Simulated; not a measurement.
Species: Bh+. Configuration: [Hg] 5f14 6p4 6d4 7s2 7p2 (not the ground configuration). All-electron calculation, scalar-relativistic Kohn-Sham, LDA (Slater exchange, Perdew-Wang correlation), spin-unpolarised, spherical densities, point nucleus. Program: a radial shooting solver on a logarithmic mesh with Libxc functionals.

Local quantities along the radius. ELF = 1/(1 + alpha^2) is the electron localisation function; alpha = (tau - tau_W)/tau_unif compares the Pauli kinetic energy density with that of the uniform gas. tau is taken from the large components.

r (bohr)	ELF	alpha
0.001044	1.000	0.01857
0.001438	0.999	0.02455
0.001981	0.999	0.03437
0.002706	0.997	0.05136
0.003727	0.993	0.08545
0.005132	0.975	0.1605
0.007067	0.895	0.3428
0.009733	0.627	0.7717
0.0134	0.353	1.353
0.01846	0.410	1.200
0.02542	0.675	0.6940
0.035	0.742	0.5894
0.04821	0.487	1.027
0.06639	0.379	1.279
0.09069	0.664	0.7106
0.1249	0.566	0.8760
0.172	0.356	1.344
0.2369	0.691	0.6683
0.3262	0.495	1.010
0.4492	0.379	1.279
0.6186	0.644	0.7431
0.8519	0.488	1.023
1.173	0.423	1.168
1.616	0.308	1.500
2.207	0.325	1.442
3.04	0.455	1.095
4.186	0.329	1.429
5.765	0.087	3.236
7.939	0.004	15.55

On this mesh the ELF has minima near r = 0.016, 0.057, 0.17, 0.38, 1.9 bohr, which separate the shells, and maxima near 0.030 (0.75), 0.11 (0.69), 0.24 (0.69), 0.62 (0.64), 3.0 (0.45).

Timing: the run behind this needed 0.28 s of wall time on one thread (processor not recorded).
